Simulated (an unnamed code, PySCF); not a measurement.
System: C₂H₂Cl₂, net charge 0, singlet state. SMILES: C(=C/Cl)/Cl
Geometry from a B3LYP-D3(BJ)/def2-TZVP (unnamed code) optimisation:
```
C
C 1 1.3247
H 1 1.0801 2 120.58
H 2 1.0801 1 120.58 3 0.00
Cl 2 1.7206 4 114.38 1 180.00
Cl 1 1.7206 3 114.38 2 180.00
```
Charge 0, spin multiplicity 1.

Wanted: vertical ionisation energy (to the doublet state of charge +1; each state is the SCF solution reached for its spin), in eV. Correlated levels leave the core frozen unless marked. Open shells are spin-unrestricted. No spin-orbit coupling. No relativistic terms. CBS marks a two-point X^-3 extrapolation of the correlation energy; Hartree-Fock from the larger set. [CCSD(T)-MP2]/basis is that difference in the basis named.

```json
[
 {"level": "HF/aug-cc-pV(D+d)Z", "program": "unnamed code", "vertical ionisation energy (eV)": "8.96", "minus last row": "-1.02"},
 {"level": "HF/aug-cc-pV(Q+d)Z", "program": "unnamed code", "vertical ionisation energy (eV)": "8.91", "minus last row": "-1.07"},
 {"level": "SVWN5/def2-TZVPD", "program": "unnamed code", "vertical ionisation energy (eV)": "9.63", "minus last row": "-0.35"},
 {"level": "wB97M-V/def2-TZVPD", "program": "unnamed code", "vertical ionisation energy (eV)": "9.70", "minus last row": "-0.28"},
 {"level": "RI-MP2/aug-cc-pV(Q+d)Z", "program": "unnamed code", "vertical ionisation energy (eV)": "10.12", "minus last row": "0.14"},
 {"level": "SCS-MP2/aug-cc-pV(D+d)Z", "program": "unnamed code", "vertical ionisation energy (eV)": "9.93", "minus last row": "-0.05"},
 {"level": "SCS-MP2/aug-cc-pV(T+d)Z", "program": "unnamed code", "vertical ionisation energy (eV)": "10.04", "minus last row": "0.06"},
 {"level": "CCSD/aug-cc-pV(D+d)Z", "program": "unnamed code", "vertical ionisation energy (eV)": "9.74", "minus last row": "-0.24"},
 {"level": "CCSD(T)/aug-cc-pV(D+d)Z", "program": "unnamed code", "vertical ionisation energy (eV)": "9.73", "minus last row": "-0.25"},
 {"level": "RI-MP2/CBS(aug-cc-pV(T+d)Z,aug-cc-pV(Q+d)Z)+[CCSD(T)-MP2]/aug-cc-pV(T+d)Z", "program": "unnamed code", "vertical ionisation energy (eV)": "9.98", "minus last row": "0.00"}
]
```

For comparison, minus the highest occupied orbital energy (PySCF): 10.04 eV at HF/def2-TZVPD, 6.81 eV at TPSSh/def2-TZVPD, 8.65 eV at M06-2X/def2-TZVPD.
